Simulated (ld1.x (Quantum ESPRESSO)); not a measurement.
Scattering properties, PAW potential for plutonium (Pu)

plutonium, PAW, made with ld1.x (Quantum ESPRESSO) 7.5 (LDA (PZ), scalar-relativistic). Core [Xe] 4f14 5d10, reference 5f6 6s2 6p6 6d0 7s2 7p0. Waves: 6s (bound): rcut 2.10, rcutus 2.55 bohr; 7s (bound): rcut 2.10, rcutus 2.55 bohr; 6p (bound): rcut 2.45, rcutus 3.20 bohr; 7p (bound, empty): rcut 2.45, rcutus 3.20 bohr; 6d (bound, empty): rcut 2.40, rcutus 3.30 bohr; 6d channel at 4.65 Ry: rcut 2.40, rcutus 3.30 bohr; 5f (bound): rcut 1.10, rcutus 1.30 bohr; 5f channel at 0.2 Ry: rcut 1.10, rcutus 1.30 bohr. Local part: all-electron potential smoothed inside 2.35 bohr (lloc = -1). Core correction: Bessel-smoothed model core, default radius (core density twice the valence density). Augmentation charge: GAUSS, radius 1.05 bohr.

The phase is arctan(r·u′/u) with u = r·R(r), unwrapped; energies in Ry, scanned from -6 to 5 Ry. A pole is an energy at which the radial function vanishes at the test radius. The pseudo phase is shifted by a multiple of π to meet the all-electron one at the reference energy, and phase errors are pseudo minus all-electron; the curves can meet again beyond the range given. Levels narrower than the energy grid can be missing from the lists of poles.

**Question.** For each channel, where are the poles, and over which energies does the pseudopotential scatter like the atom?

**Answer.**

```csv
channel,radius (bohr),reference energy (Ry),"poles, all-electron","poles, pseudo",unbroken range about the reference energy with phases within 0.05 rad,phase error 1 Ry above the reference energy (rad)
s,3.58,-0.30,"-3.61, 1.03","-3.61, 1.03",below 3.2,+0.000
p,3.58,-0.08,"-1.59, 2.29","-2.23, -1.60, 1.93",-1.7 to 0.4,-0.062
d,3.58,-0.11,"0.43, 4.29","0.43, 4.29",below 1.7,-0.007
f,3.58,-0.16,"-0.11, 2.69","-0.11, 2.69",below 4.5,-0.000
```

The ghost test of this file was not conclusive. Its overlap operator is not positive definite in a basis up to 400 Ry (lowest eigenvalue p -0.28), so the file is unfit for use: the generalised eigenproblem breaks down once the basis is large enough, and its test numbers describe a broken file.

Phases in the p channel:

| E (Ry) | all-electron | pseudo |
| --- | --- | --- |
| -6.00 | 1.452 | 4.594 |
| -5.48 | 1.446 | 4.588 |
| -4.96 | 1.438 | 4.582 |
| -4.44 | 1.429 | 4.573 |
| -3.92 | 1.419 | 4.564 |
| -3.40 | 1.404 | 4.552 |
| -2.88 | 1.384 | 4.538 |
| -2.36 | 1.349 | 4.567 |
| -1.84 | 1.169 | 1.124 |
| -1.32 | -1.748 | -1.756 |
| -0.80 | -1.851 | -1.856 |
| -0.28 | -2.005 | -2.006 |
| 0.24 | -2.548 | -2.561 |
| 0.76 | -4.082 | -4.156 |
| 1.28 | -4.511 | -4.560 |
| 1.80 | -4.644 | -4.691 |
| 2.32 | -4.716 | -4.771 |
| 2.84 | -4.771 | -4.847 |
| 3.36 | -4.830 | -4.957 |
| 3.88 | -4.920 | -5.219 |
| 4.40 | -5.144 | -6.377 |
| 4.92 | -6.454 | -7.388 |

The run behind this needed 2.5 s of wall time on one thread (processor not recorded).
